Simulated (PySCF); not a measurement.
# ¹⁷O chemical shifts

PySCF calculation with GFN2-xTB geometry and GIAO PBE0/pcSseg-1 shieldings; rapidly exchanging positions averaged, non-relativistic, isolated molecule, single conformer.

Shieldings were converted by a linear fit to measured shifts: ¹⁷O: δ = 266.70 − 0.911σ (rms 10.7 ppm, 155 shifts, 12.2 ppm with the 3 outliers that the fit left out vs liquid water, solution or neat liquid). Occasional misses reach two or three times the rms, and more in compound classes unlike the fitted ones.

Give the ¹⁷O shifts of `C#CCC(=O)[SiH2]CCl`, `O=S(=O)(O)c1ccccc1`, `C[SiH](C)c1occc1F`, `COC[SiH2][SiH2]OC(C)=O`, `CO[C@H](CF)C(N)=O`, `CCNC(=O)COC`, `CC[C@@]1(O[SiH3])CO[SiH2]O1`, `CC(=O)O[SiH2]N(C)C`, `C[Si@@H](P)[Si@H](C=O)O[SiH3]`, `COC(=O)O[C@H]([SiH3])C[SiH3]`.

Results:


| compound | environment | δ (ppm) |
| --- | --- | --- |
| C#CCC(=O)[SiH2]CCl | carbonyl oxygen | 728.7 |
| [O:1]=[S:2](=[O:3])([OH:4])[c:5]1[cH:6][cH:7][cH:8][cH:9][cH:10]1 | O4: oxygen bonded to S, H | 162.9 |
| [O:1]=[S:2](=[O:3])([OH:4])[c:5]1[cH:6][cH:7][cH:8][cH:9][cH:10]1 | O1/3: S=O oxygen (×2) | 159.6 |
| C[SiH](C)c1occc1F | aromatic ring oxygen | 223.6 |
| [CH3:1][O:2][CH2:3][SiH2:4][SiH2:5][O:6][C:7]([CH3:8])=[O:9] | O9: carbonyl oxygen | 362.9 |
| [CH3:1][O:2][CH2:3][SiH2:4][SiH2:5][O:6][C:7]([CH3:8])=[O:9] | O6: oxygen bonded to C, Si | 133.2 |
| [CH3:1][O:2][CH2:3][SiH2:4][SiH2:5][O:6][C:7]([CH3:8])=[O:9] | O2: ether oxygen | -22.9 |
| [CH3:1][O:2][C@H:3]([CH2:4][F:5])[C:6]([NH2:7])=[O:8] | O8: amide-type carbonyl oxygen | 321.4 |
| [CH3:1][O:2][C@H:3]([CH2:4][F:5])[C:6]([NH2:7])=[O:8] | O2: ether oxygen | -5.5 |
| [CH3:1][CH2:2][NH:3][C:4](=[O:5])[CH2:6][O:7][CH3:8] | O5: amide-type carbonyl oxygen | 297.6 |
| [CH3:1][CH2:2][NH:3][C:4](=[O:5])[CH2:6][O:7][CH3:8] | O7: ether oxygen | -28.6 |
| [CH3:1][CH2:2][C@@:3]1([O:4][SiH3:5])[CH2:6][O:7][SiH2:8][O:9]1 | O9: oxygen bonded to C, Si, in a 5-membered ring | 61.9 |
| [CH3:1][CH2:2][C@@:3]1([O:4][SiH3:5])[CH2:6][O:7][SiH2:8][O:9]1 | O4: oxygen bonded to C, Si | 30.5 |
| [CH3:1][CH2:2][C@@:3]1([O:4][SiH3:5])[CH2:6][O:7][SiH2:8][O:9]1 | O7: oxygen bonded to C, Si, in a 5-membered ring | -11.3 |
| [CH3:1][C:2](=[O:3])[O:4][SiH2:5][N:6]([CH3:7])[CH3:8] | O3: carbonyl oxygen | 388.4 |
| [CH3:1][C:2](=[O:3])[O:4][SiH2:5][N:6]([CH3:7])[CH3:8] | O4: oxygen bonded to C, Si | 147.6 |
| [CH3:1][Si@@H:2]([PH2:3])[Si@H:4]([CH:5]=[O:6])[O:7][SiH3:8] | O6: carbonyl oxygen | 842.4 |
| [CH3:1][Si@@H:2]([PH2:3])[Si@H:4]([CH:5]=[O:6])[O:7][SiH3:8] | O7: oxygen bonded to 2 Si | -39.9 |
| [CH3:1][O:2][C:3](=[O:4])[O:5][C@H:6]([SiH3:7])[CH2:8][SiH3:9] | O4: ester carbonyl oxygen | 238.3 |
| [CH3:1][O:2][C:3](=[O:4])[O:5][C@H:6]([SiH3:7])[CH2:8][SiH3:9] | O5: ester alkoxy oxygen | 120.5 |
| [CH3:1][O:2][C:3](=[O:4])[O:5][C@H:6]([SiH3:7])[CH2:8][SiH3:9] | O2: ester alkoxy oxygen | 94.1 |

In solution the two oxygens of a carboxylic acid give one averaged line by proton exchange, and hydrogen bonding shields acid and N–H amide carbonyl oxygens by tens of ppm; neither is in these numbers.

Run times: 10 timed runs behind this (PBE0/pcSseg-1 NMR shielding; inputs of 15 to 21 atoms) took 31 s to 2.6 min of wall time each (median 91 s), on one thread of various Arm Neoverse and Intel Xeon processors (where recorded). Some hosts were shared, so the times are rough.
